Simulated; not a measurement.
A set of 12 reactions (redistribution), with CCSD(T)/CBS values in kJ/mol:

```tsv
reaction	ΔE
`C=C=N[SiH](F)F` + `BC(C)Br` → `F[SiH](F)Br` + `BC(C)N=C=C`	16.5
`[F][Ti]([F])([F])[Cl]` + `BCBF` → `[F][Ti]([F])([F])[F]` + `BCBCl`	29.7
`[SiH3][SbH2]` + `OC[CH2][InH2]` → `OC[SiH2][SbH2]` + `[CH3][InH2]`	7.1
`[F][W]([F])([F])(=[S])[Cl]` + `[F][GeH2][Cl]` → `[F][W]([F])([F])([F])=[S]` + `[Cl][GeH2][Cl]`	-25.5
`[Br][GaH][Br]` + `CB(Cl)CF` → `[F][GaH][Br]` + `CB(Cl)CBr`	-3.4
`C[Se][Zr]([F])([F])[N](C)C` + `[Cl][InH][I]` → `C[Se][InH][Cl]` + `C[N](C)[Zr]([F])([F])[I]`	-32.5
`O[SiH](O)[O][GeH3]` + `CO[Si](F)(F)F` → `O[SiH](O)O[Si](F)(F)F` + `C[O][GeH3]`	-3.0
`[GeH3][Te][GeH3]` + `CO[SiH](C)C` → `CO[SiH](C)[GeH3]` + `C[Te][GeH3]`	97.9
`[SiH3]BS[SiH3]` + `BC([SiH3])S[SiH3]` → `BC([SiH3])B[SiH3]` + `[SiH3]SS[SiH3]`	39.5
`[SiH3][SnH2][SH]` + `[OH][Sn]([F])([F])[F]` → `[OH][SnH2][SH]` + `[F][Sn]([F])([F])[SiH3]`	-35.2
`CB(C)CCl` + `[NH2][Zr]([F])([F])[F]` → `CB(F)CCl` + `[CH3][Zr]([NH2])([F])[F]`	76.4
`B/C=C(/B)N` + `C[CH](Cl)[SnH3]` → `BC(C)Cl` + `B/C(N)=[CH]/[SnH3]`	8.2
```

Gas-phase electronic energies from the program, PBE0-D4/def2-TZVP geometries. CCSD(T)/CBS adds triple-zeta CCSD(T) − MP2 to the extrapolated MP2 energy (def2 sets, frozen cores). Double bonds are as drawn, so ΔE can hold a change between cis and trans. DFT in def2-TZVPP. B3LYP here is the variant with VWN-RPA as its local correlation; programs differ in this. def2 core potentials past Kr. For Br, Ga, Ge, I, In, Sb, Se, Sn, Te, Ti, W, Zr outer-core shells are correlated without core-valence functions, which leaves a few kJ/mol of doubt a bond. Scalar relativity is left out up to krypton. Each species was taken in one conformer, which may not be the lowest. Close contacts that the SMILES don't draw, and that count in the energies: Br···B 2.28 Å in `BC(C)Br`; In···O 2.48 Å in `OC[CH2][InH2]`; Cl···B 2.13 Å in `BC(C)Cl`.

Give the mean, mean absolute and largest difference (level minus CCSD(T)/CBS, kJ/mol) for: PBE0-D4, B3LYP-D4, ωB97M-V, B2PLYP, r2SCAN, B3LYP, HF/def2-TZVPP, SCS-MP2/def2-TZVPP, CCSD/def2-TZVPP, CCSD(T)/def2-TZVPP, MP2/def2-QZVPP, SCS-MP2/def2-QZVPP, HF/CBS(def2), CCSD/CBS(def2). (Estimate.)

The program gave:
| level | mean | mean absolute | largest |
| --- | --- | --- | --- |
| PBE0-D4 | -0.6 | 3.9 | 11.1 |
| B3LYP-D4 | -0.2 | 4.0 | 11.2 |
| ωB97M-V | -0.6 | 3.8 | -7.8 |
| B2PLYP | 0.9 | 3.2 | 6.8 |
| r2SCAN | 0.2 | 4.1 | 7.5 |
| B3LYP | 0.2 | 5.1 | 11.6 |
| HF/def2-TZVPP | 4.5 | 9.4 | 25.0 |
| SCS-MP2/def2-TZVPP | 0.9 | 3.4 | 7.7 |
| CCSD/def2-TZVPP | 0.1 | 2.6 | 7.1 |
| CCSD(T)/def2-TZVPP | 0.1 | 2.1 | 5.9 |
| MP2/def2-QZVPP | 1.0 | 4.0 | 12.7 |
| SCS-MP2/def2-QZVPP | 0.8 | 3.2 | 8.4 |
| HF/CBS(def2) | 4.3 | 8.9 | 21.8 |
| CCSD/CBS(def2) | 0.0 | 1.8 | 4.1 |

The largest T1 diagnostic in the set is 0.024, for `[F][Ti]([F])([F])[Cl]` (customary mark 0.02).

CCSD(T)/CBS is a level of theory with its own doubt, and the functionals carry their triple-zeta basis error, so these figures describe this set and don't rank the functionals.

Wall-clock times of runs on species here (4 to 17 atoms): PBE0-D4/def2-TZVPP single point (48 runs), 1.6 to 23 s each on 2 to 8 threads, plus one NVIDIA H100 GPU for 4 of the runs; CCSD(T)/def2-QZVPP single point, 6.5 s on one NVIDIA H100 GPU, with 2 threads; B97M-V/def2-TZVPP single point (36 runs), 3.7 to 31 s each on 2 to 8 threads, plus one NVIDIA H100 GPU for 3 of the runs; MP2/def2-QZVPP single point (47 runs), 4.2 to 72 s each on 2 to 8 threads, plus one NVIDIA H100 GPU for 5 of the runs; PBE0-D4/def2-TZVP relaxation (48 runs), 7.5 s to 3.2 min each on 2 to 8 threads, plus one NVIDIA H100 GPU for 5 of the runs; CCSD(T)/def2-TZVPP single point (48 runs), 9 s to 17 min each on 2 to 8 threads, plus one NVIDIA H100 GPU for 5 of the runs. They ran on various AMD EPYC, Arm Neoverse and Intel Xeon processors (where recorded). Some hosts and some GPUs were shared, and the program was a development build.
